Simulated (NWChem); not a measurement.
System: BNH6O; SMILES of its parts BO.N

Excerpt of the output:

```
             Northwest Computational Chemistry Package (NWChem) 7.3.0
             --------------------------------------------------------

                             Geometry "geometry" -> ""
                             -------------------------

 Output coordinates in angstroms (scale by  1.889725989 to convert to a.u.)

  No.       Tag          Charge          X              Y              Z
 ---- ---------------- ---------- -------------- -------------- --------------
    1 B                    5.0000    -0.60596000     0.24795300    -0.00358600
    2 H                    1.0000    -1.27208500     0.17906300     1.02979400
    3 H                    1.0000    -1.27853600     0.18396800    -1.03666000
    4 O                    8.0000     0.42650200     1.23236200     0.03179200
    5 H                    1.0000     0.50809400     1.67341600    -0.81483400
    6 N                    7.0000     0.19134200    -1.23608500     0.02966400
    7 H                    1.0000     0.77621400    -1.37357100    -0.79579400
    8 H                    1.0000    -0.46586600    -2.01357500     0.09931900
    9 H                    1.0000     0.80210200    -1.25393700     0.84777200

 Effective nuclear repulsion energy (a.u.)      78.0849163922

                              NWChem Property Module
                              ----------------------

  itol2e modified to match energy
  convergence criterion.

                                 NWChem DFT Module
                                 -----------------

 Summary of "ao basis" -> "ao basis" (spherical)
 ------------------------------------------------------------------------------
       Tag                 Description            Shells   Functions and Types
 ---------------- ------------------------------  ------  ---------------------
 B                          pcsseg-1                 7       17   3s3p1d
 H                          pcsseg-1                 3        5   2s1p
 O                          pcsseg-1                 7       17   3s3p1d
 N                          pcsseg-1                 7       17   3s3p1d

  itol2e modified to match energy
  convergence criterion.

[...]

          -----------------------------------------
          Chemical Shielding Tensors (GIAO, in ppm)
          -----------------------------------------

                                NWChem CPHF Module
                                ------------------

  scftype          =     RHF
  nclosed          =       13
  nopen            =        0
  variables        =      884
  # of vectors     =        3
  tolerance        = 0.10D-03
  level shift      = 0.00D+00
  max iterations   =       50
  max subspace     =       30

 SCF residual:    1.0353202599901252E-004

Iterative solution of linear equations
  No. of variables      884
  No. of equations        3
  Maximum subspace       30
        Iterations       50
       Convergence  1.0D-04

   iter   nsub   residual    time
   ----  ------  --------  ---------
     1      3    2.22D-01      36.3
     2      6    1.02D-02      41.0
     3      9    7.69D-04      46.1
     4     12    4.05D-05      50.4

      Atom:    1  B
        Diamagnetic
    190.0115      0.9424      1.5261
      0.9424    197.2472      0.6583
      1.5261      0.6583    183.0937

        Paramagnetic
    -78.4380      4.8112     -2.8388
      4.8112    -83.4424      1.0619
     -2.8388      1.0619    -89.4003

        Total Shielding Tensor
    111.5735      5.7537     -1.3127
      5.7537    113.8048      1.7202
     -1.3127      1.7202     93.6934

           isotropic =     106.3573
          anisotropy =      18.3039

          Principal Components and Axis System
                 1           2           3
              118.5599    107.1576     93.3543

      1         0.6333      0.7665      0.1069
      2         0.7736     -0.6235     -0.1132
      3         0.0201     -0.1544      0.9878

      Atom:    2  H
        Diamagnetic
     30.0717     -0.8133     -5.8855
     -0.8133     27.1898      0.3767
     -5.8855      0.3767     30.6298

        Paramagnetic
     -1.4340      0.3242      2.9541
      0.3242      1.3571     -0.1955
      2.9541     -0.1955     -3.8652

        Total Shielding Tensor
     28.6376     -0.4891     -2.9315
     -0.4891     28.5470      0.1812
     -2.9315      0.1812     26.7646

           isotropic =      27.9831
          anisotropy =       4.3549

          Principal Components and Axis System
                 1           2           3
               30.8863     28.4444     24.6185

      1         0.7924      0.1482      0.5918
      2        -0.2100      0.9770      0.0365
      3        -0.5728     -0.1532      0.8053

      Atom:    3  H
        Diamagnetic
     30.2050     -0.1995      5.9058
     -0.1995     27.1031     -0.3002
      5.9058     -0.3002     30.7938

        Paramagnetic
     -1.2140      0.2702     -3.2791
      0.2702      1.3814      0.1924
     -3.2791      0.1924     -4.2493

        Total Shielding Tensor
     28.9911      0.0707      2.6267
      0.0707     28.4845     -0.1077
      2.6267     -0.1077     26.5445

           isotropic =      28.0067
          anisotropy =       3.9881

          Principal Components and Axis System
                 1           2           3
               30.6654     28.4891     24.8656

      1         0.8433      0.0185     -0.5372
      2         0.0008      0.9994      0.0356
      3         0.5375     -0.0304      0.8427

      Atom:    4  O
        Diamagnetic
    386.9092     13.8796     -2.4178
     13.8796    395.9434     -9.7224
     -2.4178     -9.7224    387.6998

        Paramagnetic
    -90.0121    -40.7645     17.4692
    -40.7645    -87.1677      1.7625
     17.4692      1.7625   -102.6180

[...]
```

Level: PBE0/pcSseg-1, GIAO. All runs use the structure optimised with PBE0/def2-SVP. NWChem prints the field gradient with the sign opposite to the second derivative of the potential. The printed shielding anisotropy is the first printed principal value minus the mean of the other two.

Write an input that gives this output.

Several could match; the one computed here: the input that was run:
```
start job
memory heap 200 mb stack 900 mb global 1100 mb
geometry units angstroms noautosym nocenter noautoz
  B     -0.605960     0.247953    -0.003586
  H     -1.272085     0.179063     1.029794
  H     -1.278536     0.183968    -1.036660
  O      0.426502     1.232362     0.031792
  H      0.508094     1.673416    -0.814834
  N      0.191342    -1.236085     0.029664
  H      0.776214    -1.373571    -0.795794
  H     -0.465866    -2.013575     0.099319
  H      0.802102    -1.253937     0.847772
end
basis spherical
  * library pcsseg-1
end
dft
  xc pbe0
  iterations 150
end
property
  shielding
  efieldgrad
end
task dft property
```
